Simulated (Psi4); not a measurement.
Input for Psi4:
```
memory 2 GB

molecule mol {
0 1
O     1.599527    0.875451   -0.676870
S     0.602141    0.398753    0.241387
O     0.786503    0.704641    1.633386
C    -1.066395    0.927887   -0.299577
C    -1.607022   -0.314401   -0.972772
C    -1.150763   -1.511876   -0.132773
C     0.351035   -1.401616    0.012803
H    -1.617656    1.197006    0.596054
H    -0.960681    1.781152   -0.959337
H    -2.694366   -0.288813   -1.053931
H    -1.188259   -0.397225   -1.977514
H    -1.442733   -2.450882   -0.604557
H    -1.618134   -1.461242    0.852482
H     0.753413   -1.918410    0.876248
H     0.884786   -1.682331   -0.889848
}

set {
  basis sto-3g
  reference rhf
}

energy('ccsd(t)')
print_variables()
```

Question: Estimate the nuclear repulsion energy that Psi4 with CCSD(T)/STO-3G returns for this input.

Answer: 431.1598 Eh

Question: Estimate the MP2 correlation energy that CCSD(T)/STO-3G returns for this input.

Answer: -0.3268 Eh

Question: Give the total energy at the level CCSD(T)/STO-3G.

Answer: -695.205932 Ha

Question: What is the computed number of basis functions (CCSD(T)/STO-3G)?

Answer: 47

Question: What coupled-cluster correlation energy (without the perturbative part) does CCSD(T)/STO-3G give?

Answer: -0.4064 Eh
